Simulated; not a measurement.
A structure relaxed at PBE0-D4/def2-TZVP, charge 0, multiplicity 1:

Cartesian coordinates in Å:
```
C -0.575 2.077 2.112
N 0.357 1.217 1.426
C 1.611 1.854 1.110
Sn -0.327 -0.285 0.288
O -1.764 -1.157 1.323
N -1.150 0.221 -1.472
C -2.156 -0.644 -2.044
C -1.393 1.619 -1.738
N 1.270 -1.448 -0.062
C 1.939 -2.069 1.054
C 1.341 -2.217 -1.279
H -0.833 2.981 1.535
H -0.151 2.415 3.068
H -1.501 1.542 2.333
H 2.271 1.160 0.584
H 1.493 2.752 0.482
H 2.123 2.169 2.030
H -1.447 -1.579 2.125
H -2.175 -0.527 -3.136
H -3.170 -0.435 -1.670
H -1.938 -1.693 -1.830
H -0.626 2.243 -1.271
H -2.375 1.966 -1.377
H -1.357 1.811 -2.819
H 1.885 -1.431 1.940
H 3.003 -2.218 0.824
H 1.525 -3.056 1.318
H 0.835 -1.690 -2.091
H 0.894 -3.221 -1.187
H 2.390 -2.357 -1.577
```

Question: Give its formula and SMILES.

Answer: C6H19N3OSn, `C[N](C)[Sn]([OH])([N](C)C)[N](C)C`.

Question: Point group (tolerance 0.08 Å, 0.16 Å for H)?

Answer: C1.

Question: Summarise the bond lengths by kind.

Answer: 6 × C–N 1.441 to 1.444 Å; 18 × C–H 1.093 to 1.103 Å; 3 × N–Sn 2.004 to 2.008 Å; 1 × O–Sn 1.974 Å; 1 × H–O 0.960 Å.

Results of the Gaussian-basis code of the program.

Wall-clock time of a run on this molecule (30 atoms): PBE0-D4/def2-TZVP relaxation, 35 s. It ran on one NVIDIA H100 GPU, with 11 threads of AMD EPYC 7R13. The host was shared, and the program was a development build.
